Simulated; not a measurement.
Reactions of AlH$_{5}$O$_{3}$Si (`[OH][Al]([OH])[O][SiH3]`).

Program: an electronic-structure code. Geometries: PBE0-D4/def2-TZVP. ΔE: electronic, gas phase. CCSD(T)/CBS adds triple-zeta CCSD(T) − MP2 to the extrapolated MP2 energy (def2 sets, frozen cores). This one scheme is used for every species. Functionals use def2-TZVPP. B3LYP here is the variant with VWN-RPA as its local correlation; programs differ in this. For Ge outer-core shells are correlated without core-valence functions, which leaves a few kJ/mol of doubt a bond. Scalar relativity is left out up to krypton. One conformer a species, not always the lowest.

```csv
reaction,B3LYP-D4 (kcal/mol),CCSD(T)/CBS(def2) (kcal/mol)
`[OH][Al]([OH])[O][SiH3]` + `NC(N)=O` → `NC(=O)N[SiH3]` + `[OH][Al]([OH])[OH]`,13.6,12.7
`[OH][Al]([OH])[O][SiH3]` + `N[CH2][GeH3]` → `[SiH3]N[CH2][GeH3]` + `[OH][Al]([OH])[OH]`,14.7,14.8
`[OH][Al]([OH])[O][SiH3]` + `C[O][Al]([OH])[F]` → `C[O][Al]([F])[O][SiH3]` + `[OH][Al]([OH])[OH]`,0.1,0.0
`[OH][Al]([OH])[O][SiH3]` + `BO` → `BO[SiH3]` + `[OH][Al]([OH])[OH]`,6.6,6.3
`[OH][Al]([OH])[O][SiH3]` + H–F → `[OH][Al]([OH])[F]` + `O[SiH3]`,-5.4,-4.8
`[OH][Al]([OH])[O][SiH3]` + `OB(O)O` → `OB(O)O[SiH3]` + `[OH][Al]([OH])[OH]`,4.6,4.4
`[OH][Al]([OH])[O][SiH3]` + `C#C` → `C#[C][Al]([OH])[OH]` + `O[SiH3]`,22.9,22.6
`[OH][Al]([OH])[O][SiH3]` + CH₃OH → `C[O][Al]([OH])[OH]` + `O[SiH3]`,6.4,6.8
```

Largest T1 diagnostic: 0.014, for `NC(=O)N[SiH3]`.

Wall-clock times of runs on species here (2 to 13 atoms): PBE0-D4/def2-TZVPP single point (19 runs), 0.15 to 4.4 s each on 2 to 4 threads, plus one NVIDIA H100 GPU for one of the runs; PBE0-D4/def2-TZVP vibrational analysis (15 runs), 1.2 s to 4 min each on 2 to 4 threads. They ran on various AMD EPYC, Arm Neoverse and Intel Xeon processors (where recorded). Some hosts and some GPUs were shared with other jobs. The program was a development build.
